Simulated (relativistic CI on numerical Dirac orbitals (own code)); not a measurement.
Line list: Forbidden lines, Bh⁸⁺

Computed by Dirac-Coulomb-Breit CI, orbitals from a KLI potential per configuration, model QED (radiative potential, 1s self-energy scaled to tabulated hydrogen-like ionisation energies), unscaled Slater integrals (own radial code, finite nucleus).

CI space (outside the closed core [Xe] 4f14 5d10): 5f¹³6s²6p⁶, 5f¹⁴6s²6p⁵, 5f¹³6s²6p⁵6d, 5f¹²6s²6p⁶6d, 5f¹³6s²6p⁵6f, 5f¹⁴6s6p⁶, 5f¹²6s²6p⁶7s, 5f¹³6s²6p⁵7s, 5f¹²6s²6p⁶5g, 5f¹³6s6p⁶6d, 5f¹³6s²6p⁵6g, 5f¹²6s²6p⁶7p, 5f¹³6s²6p⁵7p, 5f¹³6s6p⁶6f, 5f¹²6s²6p⁶6f, 5f¹¹6s²6p⁶6d7p, 5f¹²6s²6p⁶7d, 5f¹²6s²6p⁶8s, 5f¹³6s²6p⁵7d, 5f¹¹6s²6p⁶7s², 5f¹¹6s²6p⁵6d7s², 5f¹⁰6s²6p⁶6d7s², 5f¹¹6s²6p⁵6f7s². Double excitations out of closed p, d and f shells are left out; levels of such configurations are missing from the list, as are those of other unlisted configurations, and high levels can miss mixing partners.

```
λ vac (Å)                     Lower                     Upper  Type   A (s⁻¹)  E lower (cm⁻¹)  E upper (cm⁻¹)
   389.77     5f¹⁴6s²6p⁵ ²P°3/2 [1]     5f¹⁴6s²6p⁵ ²P°1/2 [4]    E2  1.17e+05               0          256558
   389.77     5f¹⁴6s²6p⁵ ²P°3/2 [1]     5f¹⁴6s²6p⁵ ²P°1/2 [4]    M1  2.62e+05               0          256558
   481.71     5f¹³6s²6p⁶ ²F°5/2 [3]     5f¹⁴6s²6p⁵ ²P°1/2 [4]    E2  1.67e+04           48966          256558
   2389.2  5f¹³6s²6p⁵6d ⁴I15/2 [18]  5f¹³6s²6p⁵6d ²I13/2 [70]    M1  6.93e+02          352893          394748
   2462.5  5f¹³6s²6p⁵6d ²I13/2 [13]  5f¹³6s²6p⁵6d ⁴G11/2 [47]    M1  1.00e+02          340294          380903
   2575.7  5f¹³6s²6p⁵6d ²I13/2 [13]  5f¹³6s²6p⁵6d ²H11/2 [45]    M1  2.99e+02          340294          379118
   2685.1   5f¹³6s²6p⁵6d ⁴F9/2 [15]  5f¹³6s²6p⁵6d ⁴G11/2 [47]    M1  1.06e+02          343661          380903
   2699.1  5f¹³6s²6p⁵6d ⁴H11/2 [11]  5f¹³6s²6p⁵6d ⁴H13/2 [44]    M1  8.87e+01          338545          375595
   2832.7  5f¹³6s²6p⁵6d ²I13/2 [13]  5f¹³6s²6p⁵6d ⁴H13/2 [44]    M1  1.06e+02          340294          375595
   3045.6  5f¹³6s²6p⁵6d ⁴G11/2 [21]  5f¹³6s²6p⁵6d ²H11/2 [63]    M1  6.20e+01          357004          389838
   3098.9     5f¹³6s²6p⁶ ²F°7/2 [2]     5f¹³6s²6p⁶ ²F°5/2 [3]    M1  5.16e+02           16697           48966
   3130.6  5f¹³6s²6p⁵6d ⁴H13/2 [24]  5f¹³6s²6p⁵6d ²H11/2 [63]    M1  3.62e+02          357896          389838
   3233.3  5f¹³6s²6p⁵6d ⁴G11/2 [17]  5f¹³6s²6p⁵6d ⁴G11/2 [47]    M1  1.23e+02          349975          380903
   3557.1  5f¹²6s²6p⁶6d ²K15/2 [39]  5f¹²6s²6p⁶6d ⁴K13/2 [82]    M1  3.43e+02          374427          402540
   3789.2    5f¹³6s²6p⁵6d ⁴G9/2 [8]  5f¹³6s²6p⁵6d ²H11/2 [26]    M1  9.35e+01          332337          358728
   3903.2  5f¹³6s²6p⁵6d ⁴G11/2 [17]  5f¹³6s²6p⁵6d ⁴H13/2 [44]    M1  8.73e+01          349975          375595
   4542.2  5f¹²6s²6p⁶6d ²K15/2 [39]  5f¹²6s²6p⁶6d ⁴K17/2 [72]    M1  1.30e+02          374427          396442
   5167.8  5f¹³6s²6p⁵6d ⁴H11/2 [11]  5f¹³6s²6p⁵6d ⁴H13/2 [24]    M1  6.05e+01          338545          357896
   5669.4    5f¹³6s²6p⁵6d ⁴G9/2 [8]  5f¹³6s²6p⁵6d ⁴G11/2 [17]    M1  2.56e+01          332337          349975
   7937.0  5f¹³6s²6p⁵6d ²I13/2 [13]  5f¹³6s²6p⁵6d ⁴I15/2 [18]    M1  2.75e+01          340294          352893
```

Terms are leading LS components. Brackets give the number of a level in order of energy, since labels repeat. The list gives strong lines, with weight on those to low levels, among the lowest 400 of 9750 levels, so that lines to higher ones, which can be the strongest, are missing. Levels whose partners in the same complex of configurations lie outside the list can be far off, and so can their lines. Rates are taken at the computed energies, electric ones in the length gauge.

At this charge configurations can still be misplaced by up to about 7 % of their energy. Levels and lines within the n = 5 or 6 shells can be off by up to 10 % or somewhat more, and those that change n by about 2 %, since core polarisation is missing. Levels that differ in their count of f electrons can be misplaced by several ten thousand cm⁻¹, since the correlation energy of f electrons is missing or only estimated; rates across such gaps can be off by orders of magnitude. The computed lowest level isn't the tabulated ground level, which NIST ASD gives as 5f13 2F°7/2.

(1) From the table, what is the radiative lifetime of 5f¹⁴6s²6p⁵ ²P°1/2?

Answers

(1) The listed rates from this level add up to about 3.95e+05 s⁻¹, 100 % of its decay; with all channels τ = 2.53e-06 s.

LS names give the leading component of a level, which can be under half, so a name can repeat, a term be missing and a line seem to break the LS rules.

The run behind this took 15 s (wall time) on one thread of AMD EPYC 9R45 (Zen 5). The host was shared with other jobs.
